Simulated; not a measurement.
Born–Oppenheimer molecular dynamics of H$_{3}$OSeSi (6 atoms, charge -1, multiplicity 1). It starts from a relaxed structure.

Method: RKS LDA/def2-SVP.

```json
{
 "ensemble": "NVT, Langevin thermostat",
 "time step": "0.5 fs",
 "steps asked": "150",
 "set temperature": "500 K",
 "friction": "0.05 /fs",
 "seed": "548656"
}
```

Frames 2.5 fs apart, positions in Å, forces in eV/Å.

Velocities at 25.0 fs (Å/ps):

```
O 3.88 -3.17 -4.28
Si 3.70 5.61 2.17
Se 1.01 -0.72 -0.28
H 16.62 9.47 5.39
H -29.06 26.06 -12.93
H -26.97 -13.25 7.20
```

```xyz
6
Properties=species:S:1:pos:R:3:forces:R:3 time_fs=25.0 energy_less_start_eV=0.168 T=353
O -1.105 -1.381 -0.574 -0.71 -0.87 0.22
Si -0.448 0.007 -0.369 -0.12 0.32 -0.14
Se 0.935 0.405 1.418 0.44 0.14 0.66
H 0.295 0.438 -1.564 0.79 0.40 -0.83
H -1.127 1.329 -0.019 -0.55 0.14 0.11
H 1.761 -0.818 1.328 0.13 -0.14 -0.03
6
Properties=species:S:1:pos:R:3:forces:R:3 time_fs=27.5 energy_less_start_eV=0.131 T=384
O -1.098 -1.385 -0.583 -0.20 0.17 0.36
Si -0.441 0.026 -0.363 -0.86 0.01 -0.50
Se 0.938 0.402 1.421 0.42 0.22 0.76
H 0.342 0.455 -1.563 0.50 0.33 -0.47
H -1.200 1.385 -0.010 0.00 -0.57 -0.10
H 1.710 -0.854 1.336 0.13 -0.16 -0.05
6
Properties=species:S:1:pos:R:3:forces:R:3 time_fs=30.0 energy_less_start_eV=0.159 T=484
O -1.094 -1.386 -0.592 0.22 0.98 0.48
Si -0.436 0.047 -0.358 -1.32 -0.47 -0.92
Se 0.942 0.400 1.427 0.45 0.17 0.78
H 0.390 0.463 -1.577 0.14 0.28 0.00
H -1.284 1.401 0.021 0.40 -0.86 -0.29
H 1.633 -0.904 1.341 0.11 -0.11 -0.05
6
Properties=species:S:1:pos:R:3:forces:R:3 time_fs=32.5 energy_less_start_eV=0.167 T=374
O -1.085 -1.381 -0.604 0.37 1.22 0.50
Si -0.438 0.063 -0.360 -1.23 -0.82 -1.11
Se 0.948 0.396 1.437 0.51 -0.11 0.72
H 0.445 0.468 -1.584 -0.19 0.27 0.33
H -1.353 1.361 0.043 0.58 -0.75 -0.39
H 1.577 -0.956 1.358 -0.03 0.18 -0.04
6
Properties=species:S:1:pos:R:3:forces:R:3 time_fs=35.0 energy_less_start_eV=0.110 T=369
O -1.077 -1.371 -0.604 0.31 1.00 0.40
Si -0.439 0.073 -0.367 -0.83 -1.13 -1.04
Se 0.954 0.394 1.448 0.45 -0.09 0.66
H 0.476 0.481 -1.569 -0.24 0.28 0.32
H -1.366 1.290 0.027 0.36 -0.24 -0.28
H 1.563 -0.967 1.375 -0.05 0.19 -0.06
6
Properties=species:S:1:pos:R:3:forces:R:3 time_fs=37.5 energy_less_start_eV=0.073 T=348
O -1.065 -1.355 -0.599 -0.05 0.22 0.22
Si -0.446 0.077 -0.379 -0.14 -1.11 -0.68
Se 0.956 0.388 1.458 0.43 -0.14 0.56
H 0.445 0.495 -1.560 0.01 0.35 0.04
H -1.342 1.245 -0.006 -0.10 0.38 -0.03
H 1.591 -0.970 1.424 -0.15 0.30 -0.12
6
Properties=species:S:1:pos:R:3:forces:R:3 time_fs=40.0 energy_less_start_eV=0.065 T=311
O -1.063 -1.339 -0.593 -0.40 -0.63 0.03
Si -0.456 0.077 -0.386 0.46 -0.06 -0.62
Se 0.959 0.381 1.466 0.47 -0.34 0.47
H 0.420 0.563 -1.572 -0.05 0.13 0.17
H -1.341 1.265 -0.052 -0.15 0.34 0.12
H 1.630 -0.979 1.465 -0.34 0.56 -0.17
6
Properties=species:S:1:pos:R:3:forces:R:3 time_fs=42.5 energy_less_start_eV=0.073 T=269
O -1.065 -1.330 -0.586 -0.53 -1.07 -0.09
Si -0.460 0.078 -0.393 0.14 1.08 -0.26
Se 0.959 0.371 1.472 0.35 -0.16 0.39
H 0.379 0.633 -1.560 0.11 -0.01 0.04
H -1.387 1.317 -0.100 0.26 -0.27 0.13
H 1.640 -0.976 1.480 -0.32 0.43 -0.21
6
Properties=species:S:1:pos:R:3:forces:R:3 time_fs=45.0 energy_less_start_eV=0.171 T=244
O -1.067 -1.320 -0.579 -0.73 -1.60 -0.21
Si -0.460 0.076 -0.399 -0.29 1.96 0.34
Se 0.959 0.363 1.477 0.36 -0.19 0.37
H 0.355 0.655 -1.521 0.45 0.10 -0.41
H -1.433 1.375 -0.144 0.63 -0.78 0.14
H 1.680 -0.971 1.486 -0.42 0.51 -0.24
6
Properties=species:S:1:pos:R:3:forces:R:3 time_fs=47.5 energy_less_start_eV=0.224 T=217
O -1.069 -1.318 -0.578 -0.59 -1.38 -0.19
Si -0.459 0.082 -0.400 -0.88 1.55 0.82
Se 0.962 0.356 1.484 0.12 0.26 0.31
H 0.298 0.677 -1.503 0.88 0.32 -0.91
H -1.453 1.386 -0.157 0.69 -0.85 0.22
H 1.717 -0.930 1.468 -0.22 0.09 -0.25
6
Properties=species:S:1:pos:R:3:forces:R:3 time_fs=50.0 energy_less_start_eV=0.157 T=412
O -1.067 -1.325 -0.593 -0.18 -0.43 -0.04
Si -0.465 0.099 -0.395 -0.81 0.27 0.25
Se 0.965 0.348 1.493 -0.22 0.84 0.32
H 0.282 0.701 -1.529 0.73 0.21 -0.60
H -1.441 1.343 -0.164 0.42 -0.45 0.37
H 1.745 -0.889 1.463 0.07 -0.43 -0.30
6
Properties=species:S:1:pos:R:3:forces:R:3 time_fs=52.5 energy_less_start_eV=0.156 T=407
O -1.060 -1.336 -0.607 0.03 0.16 0.11
Si -0.474 0.106 -0.386 -0.15 -0.62 -0.70
Se 0.970 0.340 1.504 -0.45 1.14 0.30
H 0.274 0.728 -1.581 0.37 -0.09 0.07
H -1.421 1.296 -0.179 -0.02 0.10 0.57
H 1.774 -0.865 1.465 0.22 -0.69 -0.35
```

Of the whole run (75 fs, mean temperature of the second half 459 K): A run of 0.075 ps of so small a system gives no equilibrium averages. Limits of this set-up: an anion without diffuse functions, the dipole of an ion depends on the origin.

Run time: 2.1 min on 1 thread of Arm Neoverse V2, with other jobs on the host, peak memory 0.1 GiB.
